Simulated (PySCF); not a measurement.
Order these species by their calculated properties.

Species are written as SMILES; each is one conformer at its optimised geometry, gas phase, non-relativistic unless stated; the electronic structure was computed with PySCF and density fitting.

Dipoles, sizes and rotational constants follow the conformer. The torsions of the flexible species, by atom-mapped SMILES:
- `[SiH3:1][NH:2][CH2:3][CH2:4][C:5]1=[CH:6][CH2:7][O:8]1`: Si1–N2–C3–C4 81°, N2–C3–C4–C5 180°, C3–C4–C5–C6 106°
- `[CH2:1]=[C:2]([n:3]1[cH:4][cH:5][cH:6][cH:7]1)[Si@@H:8]([NH2:9])[F:10]`: C1–C2–N3–C4 -156°, C1–C2–Si8–N9 -126°, H–N9–Si8–C2 -50°, H–N9–Si8–C2 164°
- `[CH2:1]=[C:2]([CH2:3][NH:4][CH:5]=[O:6])[SiH2:7][CH3:8]`: C1–C2–C3–N4 -101°, C2–C3–N4–C5 -123°, C3–N4–C5–O6 0°, C1–C2–Si7–C8 130°
- `[CH2:1]=[C:2]([SiH2:3][NH2:4])[C:5](=[O:6])[CH2:7][CH3:8]`: C1–C2–Si3–N4 108°, C1–C2–C5–O6 -170°, C2–C5–C7–C8 177°, H–N4–Si3–C2 55°, H–N4–Si3–C2 -172°
- `[CH3:1][NH:2][Si@H:3]([F:4])[c:5]1[cH:6][cH:7][cH:8][cH:9][n:10]1`: C1–N2–Si3–F4 -64°, N2–Si3–C5–C6 157°
- `[CH2:1]=[CH:2][C@H:3]([CH3:4])[NH:5][C:6](=[O:7])[SiH3:8]`: C1–C2–C3–C4 133°, C2–C3–N5–C6 -116°, C3–N5–C6–O7 -1°

The conformers of `C=CO[Si@@H]1CCCN1` and `N#CCCCC[SiH2]O` aren't listed.

Problem. Rank by HOMO energy, lowest first (PBE0/pcSseg-1 at GFN2-xTB geometries).
A. `C=CO[Si@@H]1CCCN1`
B. `C=C(n1cccc1)[Si@@H](N)F`
C. `C(CN[SiH3])C1OCC=1`
D. `CN[Si@H](F)c1ccccn1`
E. `C=C([SiH2]N)C(=O)CC`
F. `C=C(CNC=O)[SiH2]C`
G. `N#CCCCC[SiH2]O`

Solution. G (-8.32 eV), F (-7.43 eV), E (-7.16 eV), D (-6.85 eV), A (-6.73 eV), B (-6.48 eV), C (-6.33 eV).

Problem. Rank by HOMO–LUMO gap, lowest first (PBE0/pcSseg-1 at GFN2-xTB geometries).
A. `N#CCCCC[SiH2]O`
B. `C=C(N1C=CC=C1)[Si@@H](N)F`
C. `C=CO[Si@@H]1CCCN1`
D. `[SiH3]NCCC1=CCO1`
E. `C=C([SiH2]N)C(=O)CC`

Solution. E (5.39 eV), B (5.73 eV), D (6.86 eV), C (7.57 eV), A (8.82 eV).

Problem. By how much do the two ends of that ranking differ?

Solution. By 3.43 eV, between `N#CCCCC[SiH2]O` and `C=C([SiH2]N)C(=O)CC`.

Problem. Rank by dipole moment, lowest first (PBE0/pcSseg-1 at GFN2-xTB geometries).
A. `C=C(CNC=O)[SiH2]C`
B. `CN[Si@H](F)C1=CC=CC=N1`
C. `C=C[C@H](C)NC(=O)[SiH3]`
D. `C=C(n1cccc1)[Si@@H](N)F`
E. `[SiH3]NCCC1=CCO1`
F. `C=C([SiH2]N)C(=O)CC`

Solution. E (0.87 D), D (1.33 D), F (1.93 D), B (2.22 D), C (3.32 D), A (3.67 D).

Cost: 8 timed runs behind this (PBE0/pcSseg-1 NMR shielding; inputs of 19 atoms) took 34 to 84 s of wall time each (median 66 s), on one thread of Arm Neoverse N1 or Arm Neoverse V2. The hosts were shared, so the times are rough.
